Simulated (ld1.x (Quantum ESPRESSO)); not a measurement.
Cutoff test, americium (Am), TM semilocal

* Element: Am
* Generator: ld1.x (Quantum ESPRESSO) 7.5
* Type: norm-conserving Troullier–Martins (semilocal form)
* Functional: PBE
* Relativity: scalar-relativistic
* Frozen core: [Xe] 4f14 5d10
* Valence charge: 17
* Reference configuration: 5f7 6s2 6p6 6d0 7s1 7p0 (charge +1)
* Partial waves: 6s (bound): rc 1.50 bohr; 6p (bound): rc 2.30 bohr; 5f (bound): rc 1.75 bohr; 6d (bound, empty): rc 2.35 bohr
* Local potential: the d channel
* Core correction: Bessel-smoothed model core inside 1.10 bohr

Occupied shells without a wave of their own: 7s. They enter only through the test configuration that unscreens the potential, and ld1.x also counts them in the model core charge.

The pseudo-atom Hamiltonian at the reference potential is diagonalised in spherical Bessel functions j_l(qr) that vanish at 20 bohr, with q² up to the cutoff. All-electron valence levels (Ry): 6s -4.2012, 7s -0.6640, 6p -2.1459, 7p -0.3736, 5f -0.6472, 6d -0.4945.

Task: How do the lowest levels (Ry) of each channel move with the cutoff, and are there ghosts?

Result:

| cutoff (Ry) | s #1 | s #2 | s #3 | p #1 | p #2 | f #1 | f #2 | d #1 | d #2 | Σ f·Δε (mRy) |
| --- | --- | --- | --- | --- | --- | --- | --- | --- | --- | --- |
| 8 | -3.4509 | -0.5606 | -0.1801 | -2.1194 | -0.3737 | -0.0883 | -0.0038 | -0.4873 | -0.1382 | 5681.0 |
| 12 | -3.8200 | -0.6065 | -0.1921 | -2.1280 | -0.3776 | -0.0888 | -0.0052 | -0.4938 | -0.1395 | 4842.2 |
| 18 | -4.1009 | -0.6511 | -0.2036 | -2.1396 | -0.3780 | -0.0894 | -0.0072 | -0.4941 | -0.1395 | 4162.4 |
| 25 | -4.1495 | -0.6627 | -0.2067 | -2.1452 | -0.3787 | -0.0905 | -0.0112 | -0.4944 | -0.1396 | 4011.4 |
| 35 | -4.1564 | -0.6639 | -0.2070 | -2.1455 | -0.3788 | -0.1009 | -0.0414 | -0.4945 | -0.1396 | 3922.3 |
| 50 | -4.1917 | -0.6680 | -0.2080 | -2.1459 | -0.3789 | -0.3761 | -0.0834 | -0.4945 | -0.1396 | 1918.7 |
| 60 | -4.1984 | -0.6692 | -0.2083 | -2.1459 | -0.3789 | -0.5268 | -0.0847 | -0.4945 | -0.1396 | 849.1 |
| 80 | -4.1994 | -0.6695 | -0.2083 | -2.1459 | -0.3789 | -0.6362 | -0.0853 | -0.4945 | -0.1396 | 81.0 |
| 100 | -4.2007 | -0.6696 | -0.2084 | -2.1459 | -0.3789 | -0.6467 | -0.0853 | -0.4945 | -0.1396 | 4.9 |
| 120 | -4.2012 | -0.6697 | -0.2084 | -2.1459 | -0.3789 | -0.6471 | -0.0853 | -0.4945 | -0.1396 | 1.0 |
| 160 | -4.2013 | -0.6697 | -0.2084 | -2.1459 | -0.3789 | -0.6472 | -0.0853 | -0.4945 | -0.1396 | 0.4 |
| 400 | -4.2013 | -0.6697 | -0.2084 | -2.1459 | -0.3789 | -0.6472 | -0.0853 | -0.4945 | -0.1396 | 0.0 |

Result: no extra level below or beside the all-electron valence levels (s, p, f, d tested); the semilocal form is local in each channel, so this says nothing of the separable form that plane-wave codes build from it; 10 mRy is reached at 100 Ry and 1 mRy at 120 Ry.

ld1.x takes every shell without a wave as core, so the model core holds the 7s electrons as well and exchange and correlation see them twice. This cancels in the reference configuration, but the file is broken for other ones, and its errors say nothing about a proper core correction. 1 of 7 tests not solved or not reliable.

Run time: the calculation behind this took 2 s of wall time on one thread (processor not recorded).
